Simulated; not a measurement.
Reactions of C3H7FO2, SMILES `CCC(O)(O)F`.

Gas-phase electronic energies from the program, PBE0-D4/def2-TZVP geometries. CBS: MP2 limit from def2 TZ/QZ plus the TZ coupled-cluster correction, frozen cores. This one scheme is used for every species. One conformer a species, not always the lowest.

Task: Order these by ΔE at CCSD(T)/CBS, lowest first. (Best estimate.)
A. `CCC(O)(O)F` + `[AlH2][SH]` → `C[S][AlH2]` + `CC(O)(O)F`
B. `CCC(O)(O)F` + `N[SiH3]` → `OC(O)(F)N[SiH3]` + `CC`
C. `CCC(O)(O)F` + HCl → `OC(O)(F)Cl` + `CC`
D. `CCC(O)(O)F` + `CCCO` → `CCCCCO` + `OC(O)F`
E. `CCC(O)(O)F` + `[OH][Al]([F])[F]` → `CC[O][Al]([F])[F]` + `OC(O)F`

Result: B (+0.02 eV), A (+0.15 eV), D (+0.28 eV), C (+0.52 eV), E (+0.78 eV).

Largest T1 diagnostic: 0.013, for `[OH][Al]([F])[F]`.

Wall times of runs on species here: PBE0-D4/def2-TZVP vibrational analysis (10 runs), 1.5 s to 2.4 min each. They ran on 2 to 4 threads of various AMD EPYC and Arm Neoverse processors (where recorded). Some shared hosts; development build.
